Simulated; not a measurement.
Mulliken charges of `F/C=[CH]\[GeH2][F]` from r2SCAN/def2-TZVPP (PBE0-D4/def2-TZVP geometry).

```
atom   x (Å)   y (Å)   z (Å)  charge (e)
  F1   1.032   0.540   1.789      -0.198
  C2   1.417   0.551   0.505       0.163
  C3   0.606   0.163  -0.458      -0.306
 Ge4  -1.194  -0.452  -0.137       0.560
  F5  -1.806  -0.822  -1.729      -0.391
  H6   2.436   0.907   0.398       0.101
  H7   0.979   0.196  -1.476       0.109
  H8  -1.261  -1.762   0.658      -0.018
  H9  -2.119   0.632   0.432      -0.018
```

Problem. By hand: the dipole of these point charges (1 e Å = 4.8032 D).

Solution. Σ q r = (0.292, 0.135, 0.327) e Å, of length 0.459 e Å = 2.20 D.

Problem. How does the dipole of the full density compare? (Best estimate.)

Solution. Computed: (0.361, 0.144, 0.162) e Å, 2.02 D; the point charges give 1.09 times that, at 23° from its direction.

Point charges leave out the atoms' own dipoles, such as those of lone pairs, and Mulliken's split depends on the basis, so the two needn't agree.

Wall-clock times of runs on this molecule (9 atoms): PBE0-D4/def2-TZVPP single point, 3.3 s; PBE0-D4/def2-TZVP relaxation, 3.6 min. They ran on 4 threads of Arm Neoverse V1. The hosts were shared, so the times are rough. The program was a development build.
